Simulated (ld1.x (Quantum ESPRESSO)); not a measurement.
## polonium (Po), TM: configuration errors across variants

polonium, norm-conserving Troullier–Martins (Kleinman–Bylander form), made with ld1.x (Quantum ESPRESSO) 7.5 (LDA (PZ), scalar-relativistic). Core [Xe] 4f14, reference 5d10 6s2 6p2 (charge +2). Waves: 6s (bound): rc 1.50 bohr; 6p (bound): rc 1.60 bohr; 5d (bound): rc 1.00 bohr. Local part: the d channel. Core correction: Bessel-smoothed model core, default radius (core density twice the valence density).

All-electron excitation energies from the reference (eV): (1) 5d10 6s2 6p4 -26.717; (2) 5d10 6s2 6p3 -17.285; (3) 5d10 6s2 6p1 25.874; (4) 5d10 6s1 6p5 -15.156; (5) 5d10 6s2 6p3.5 -22.927; (6) 5d10 6s2 6p4.3 -28.158; (7) 5d9 6s2 6p5 2.566; (8) 5d10 6s2 6p2 spin -0.629; (9) 5d10 6s2 6p4 spin -27.160.

Spin tests fill each open shell by Hund’s rule, majority spin first.

The default core radius of the base comes out at 0.82 bohr.

4 further variants failed, have other tests or another functional or relativity, and are left out.

A true bound ghost makes a file unfit for plane-wave use even where its test errors are small: the radial tests pick states by their node count and pass the ghost by.

Errors AE − PS in meV (a dash: test not solved or not reliable):

```csv
change,(1),(2),(3),(4),(5),(6),(7),(8),(9),bound ghosts
base,-101,-18,-26,-63,-51,-135,-192,-2.3,-122,"s, p"
wave 6p (bound): rc 1.60 bohr becomes 6p (bound): rc 2.12 bohr,+2.2,+5.6,-14,-9.3,+5.1,+0.1,-331,+7.1,+4.5,"s, p"
wave 5d (bound): rc 1.00 bohr becomes 5d (bound): rc 0.88 bohr,+19,+10,-10,+5.7,+15,+21,-70,+0.2,+20,"s, p"
local potential all-electron potential smoothed inside 0.80 bohr (lloc = -1),+86,+31,+9.5,+45,+57,+102,+19,+1.9,+97,"s, p, f"
core correction Bessel-smoothed model core inside 1.04 bohr,-100,-18,-26,-63,-51,-134,-192,-1.9,-120,"s, p"
"all radii but the core radius scaled by about 1.07 (s 1.60, p 1.72, d 1.08 bohr)",-78,-12,-22,-36,-39,-106,-263,-1.7,-98,"s, p"
core correction Bessel-smoothed model core inside 1.16 bohr,-99,-18,-26,-62,-51,-133,-192,-1.7,-119,"s, p"
```

Q: Give the same row for: wave 6s (bound): rc 1.50 bohr becomes 6s (bound): rc 2.00 bohr.

A: -102, -18, -25, -102, -52, -137, -184, -2.2, -123; bound ghosts: s, p.

Time and hardware: 8 timed runs behind this needed 1.7 to 1.8 s of wall time each (median 1.7 s), on one thread (processor not recorded).
